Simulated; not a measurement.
VCl2(IH)2 (C₆H₈Cl₂N₄V). Total charge 0; doublet. Geometry r2SCAN-D4/def2-SVP; atoms count from 1.

```xyz
21

V     1.091    1.462   -0.070
Cl    3.046    0.386    0.601
Cl   -0.443    3.057   -0.759
C     0.001    0.764    1.471
N    -1.269    1.119    1.834
C    -1.702    0.438    2.956
C    -0.671   -0.376    3.331
N     0.345   -0.158    2.420
H    -1.773    1.822    1.300
H    -2.685    0.584    3.396
H    -0.585   -1.073    4.161
H     1.276   -0.567    2.414
C     0.672    0.120   -1.510
N     1.296   -1.064   -1.790
C     0.728   -1.713   -2.869
C    -0.295   -0.916   -3.300
N    -0.304    0.186   -2.466
H     2.104   -1.350   -1.243
H     1.087   -2.668   -3.244
H    -0.996   -1.045   -4.121
H    -0.921    0.993   -2.509
```

The charge 0 doublet is spin-contaminated (final ⟨S²⟩ up to 1.56, 0.75 for a pure state). At PBE0-D4/def2-TZVP a quartet of charge 0 lies 0.73 eV below the doublet, each at its own geometry.

(1) Estimate the Mulliken populations from the PBE0/def2-TZVP orbitals of the program.

(2) Where does the spin sit?

(3) And the Mayer bond orders between heavy atoms (over 0.3)?

Results:

(1) 
```
atom  charge (e)  spin (α − β)  d electrons
  V1        0.44          1.16         3.69
 Cl2       -0.54          0.01            –
 Cl3       -0.54          0.01            –
  C4        0.05         -0.06            –
  N5       -0.18         -0.01            –
  C6       -0.09          0.00            –
  C7       -0.09         -0.01            –
  N8       -0.18         -0.01            –
  H9        0.25          0.00            –
 H10        0.16          0.00            –
 H11        0.16          0.00            –
 H12        0.25          0.00            –
 C13        0.05         -0.06            –
 N14       -0.18         -0.01            –
 C15       -0.09         -0.01            –
 C16       -0.09          0.00            –
 N17       -0.18         -0.01            –
 H18        0.25          0.00            –
 H19        0.16          0.00            –
 H20        0.16          0.00            –
 H21        0.25          0.00            –
```
Mulliken values depend strongly on the basis.

(2) Summed by element: V 1.16, Cl 0.02, C -0.13, N -0.06, H 0.01, of 1 unpaired in all. Largest on single atoms: V1 1.16, C4 -0.06, C13 -0.06.

(3) V1–Cl2 0.80 (2.33 Å); V1–Cl3 0.81 (2.32 Å); V1–C4 0.87 (2.01 Å); V1–C13 0.87 (2.01 Å); C4–N5 1.27 (1.37 Å); C4–N8 1.27 (1.37 Å); N5–C6 1.15 (1.38 Å); C6–C7 1.69 (1.37 Å); C7–N8 1.15 (1.38 Å); C13–N14 1.27 (1.37 Å); C13–N17 1.27 (1.37 Å); N14–C15 1.15 (1.38 Å); C15–C16 1.69 (1.37 Å); C16–N17 1.15 (1.38 Å).
